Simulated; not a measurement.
Reaction (redistribution): `O[SiH2]/C=C\[SiH](O)F` + `B[Si@@H]1C[C@H]1F` → `O[SiH2]/C=C\[SiH2]O` + `B[SiH]1[C@@H](F)[C@@H]1F`

Isolated molecules relaxed with PBE0-D4/def2-TZVP; ΔE leaves out vibrations. CBS: MP2 limit from def2 TZ/QZ plus the TZ coupled-cluster correction, frozen cores. Double bonds are as drawn, so ΔE can hold a change between cis and trans. Functionals use def2-TZVPP. B3LYP here is the variant with VWN-RPA as its local correlation; programs differ in this. One conformer a species, not always the lowest.

```tsv
level	ΔE (kJ/mol)	difference from CCSD(T)/CBS
PBE-D4	248.9	-23.9
r2SCAN-D4	266.1	-6.7
PBE0-D4	257.6	-15.2
B3LYP-D4	260.4	-12.4
ωB97X-V	259.0	-13.8
ωB97M-V	265.1	-7.7
B2PLYP	266.9	-5.9
PBE	247.3	-25.5
r2SCAN	265.8	-7.0
PBE0	256.2	-16.6
B3LYP	257.6	-15.2
HF/def2-TZVPP	267.8	-5.0
MP2/def2-TZVPP	279.8	7.0
SCS-MP2/def2-TZVPP	273.3	0.5
CCSD/def2-TZVPP	269.8	-3.0
CCSD(T)/def2-TZVPP	268.8	-4.0
HF/def2-QZVPP	269.6	-3.2
MP2/def2-QZVPP	282.7	9.9
SCS-MP2/def2-QZVPP	276.3	3.5
HF/CBS(def2)	269.9	-2.9
MP2/CBS(def2)	283.7	10.9
CCSD/CBS(def2)	273.7	0.9
CCSD(T)/CBS	272.8	0
```

Largest T1 diagnostic among the species: 0.017.

From PBE to PBE0 (25 % exact exchange), in def2-TZVPP and without D4, ΔE moves by +8.9 kJ/mol.

CCSD(T)/CBS has its own doubt, a few kJ/mol and more with outer-core shells, so smaller differences from it don't rank the levels.

Wall-clock times of runs on species here (11 to 14 atoms): PBE-D4/def2-TZVPP single point (4 runs), 2.5 to 17 s each on 2 to 4 threads, plus one NVIDIA H100 GPU for 2 of the runs; CCSD(T)/def2-TZVPP single point (4 runs), 21 s to 3.7 min each on 2 to 4 threads, plus one NVIDIA H100 GPU for 2 of the runs. They ran on various AMD EPYC and Arm Neoverse processors. The hosts and some GPUs were shared, so the times are rough. The program was a development build.
